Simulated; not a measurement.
Valence configurations of Th (all share [Rn]). Method: scalar-relativistic Kohn-Sham, PBE, spin-polarised, spherical densities, finite nucleus; open shells are filled with parallel spins first (spin-orbit coupling, left out, can overturn this in heavy ions); Fermi nuclear charge, rms radius 5.7848 fm; computed with a radial shooting solver on a logarithmic mesh with Libxc functionals. Energies are relative to 6d2 7s2; eigenvalues in eV for spin up.

valence          E (eV)  moment (Bohr magnetons)   e(5f)   e(6d)   e(7p)   e(7s)
5f0.5 6d1.5 7s2  -0.044                        2  -2.673  -3.038       -  -4.493
6d2 7s2           0.000                        2       -  -3.458       -  -4.699
5f1 6d1 7s2       0.304                        2  -1.533  -2.637       -  -4.278
6d3.5 7s0.5       0.911                        4       -  -2.746       -  -4.274
5f1 6d2 7s1       1.067                        4  -0.743  -2.371       -  -4.182
6d4               1.686                        4       -  -2.490       -       -
6d2 7s1 7p1       2.252                        4       -  -4.567  -2.130  -5.697
6d1 7s2 7p1       2.405                        2       -  -5.017  -2.286  -5.911
6d2 7p2           5.857                        4       -  -5.409  -2.676       -

NIST lists [Rn] 6d2 7s2 as the ground configuration; this level of theory puts 5f0.5 6d1.5 7s2 lower, by 0.044 eV. The energies are those of spherical high-spin densities, not of single terms. No valid solution was reached for [Rn] 5f2 7s2.

Time and hardware: 10 timed runs behind this (1 unconverged or failed) lasted 0.3 to 2.1 s of wall time each (median 0.4 s), on one thread (processor not recorded).
